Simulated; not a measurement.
All-electron atom: Ca III in [He] 2s2 2p5 3s2 3p6 3d1 (not the ground configuration). Calculated with a radial shooting solver on a logarithmic mesh with Libxc functionals: scalar-relativistic Kohn-Sham, SCAN, spin-polarised, spherical densities, finite nucleus; open shells are filled with parallel spins first; meta-GGA in the generalised Kohn-Sham scheme; Fermi nuclear charge, rms radius 3.4776 fm.

Unscreened Slater integrals over Kohn-Sham orbitals (hartree). They are taken over the spin-up orbitals.

F0(3d,3d): 0.61866
F2(3d,3d): 0.28686
F4(3d,3d): 0.17860
F0(3d,3p): 0.68176
F2(3d,3p): 0.32257
G1(3d,3p): 0.40248
G3(3d,3p): 0.24258
F0(3d,3s): 0.70113
G2(3d,3s): 0.30474
F0(3d,2p): 0.86631
F2(3d,2p): 0.14581
G1(3d,2p): 0.10037
G3(3d,2p): 0.056740
F0(3p,3p): 0.76473
F2(3p,3p): 0.38529
F0(3p,3s): 0.78934
G1(3p,3s): 0.52604
F0(3p,2p): 1.0382
F2(3p,2p): 0.19779
G0(3p,2p): 0.076840
G2(3p,2p): 0.079562
F0(3s,3s): 0.81664
F0(3s,2p): 1.0843
G1(3s,2p): 0.085780
F0(2p,2p): 2.8702
F2(2p,2p): 1.3483

Derived for the open shells (J is the average intra-shell exchange parameter used in DFT+U). 2p: J = F2/5 = 0.2697 hartree. 3d: Racah B = F2/49 - 5 F4/441 = 0.003829 hartree, C = 35 F4/441 = 0.01417 hartree, C/B = 3.70, F4/F2 = 0.623, J = (F2 + F4)/14 = 0.03325 hartree.

Cost: the calculation behind this took 0.17 s of wall time on one thread (processor not recorded).
